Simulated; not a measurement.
Cartesian coordinates in Å:
```
C -0.907 3.022 0.187
N -0.456 1.818 -0.482
Hf -0.674 -0.065 0.246
Cl -3.018 -0.525 0.451
O 0.229 -0.269 1.923
C 0.831 -0.072 3.159
N 0.200 -1.277 -1.110
C -0.438 -1.301 -2.407
C 1.321 -2.174 -1.014
H -0.082 3.699 0.440
H -1.636 3.583 -0.409
H -1.408 2.767 1.128
H 0.009 2.031 -1.354
H 1.654 -0.781 3.298
H 0.109 -0.225 3.967
H 1.235 0.943 3.243
H -1.299 -0.621 -2.436
H -0.814 -2.302 -2.660
H 0.250 -0.987 -3.205
H 1.764 -2.128 -0.017
H 1.024 -3.215 -1.204
H 2.105 -1.920 -1.743
```

The species carries charge 0 and has multiplicity 1. Hf takes the def2 core potential.

Q: List the ωB97M-V/def2-TZVPP orbital energies in eV (the Gaussian-basis code of the program). (Best estimate.)

A: The calculation gave: Occupied: -2770.73, -525.94, -394.13, -393.75, -282.73, -282.18, -282.01, -282.00, -261.14, -198.55, -198.52, -198.51, -70.50, -39.16, -38.85, -38.76, -30.28, -27.53, -26.48, -24.13, -22.62, -21.47, -20.84, -19.65, -15.83, -15.68, -15.40, -15.30, -15.24, -15.21, -14.98, -14.35, -13.91, -13.45, -12.87, -11.93, -11.78, -11.61, -11.06, -11.04, -10.73, -10.60, -8.98, -8.79. Lowest empty: 1.31, 2.06, 2.43, 2.50, 2.75, 2.89, 3.18, 3.52.

Wall-clock times of runs on this molecule (22 atoms): B97M-V/def2-TZVPP single point, 21 s; wB97M-V/def2-TZVPP single point, 51 s. They ran on one NVIDIA H100 GPU, with 4 threads (processor not recorded). Some GPUs were shared, so the times are rough. The program was a development build.
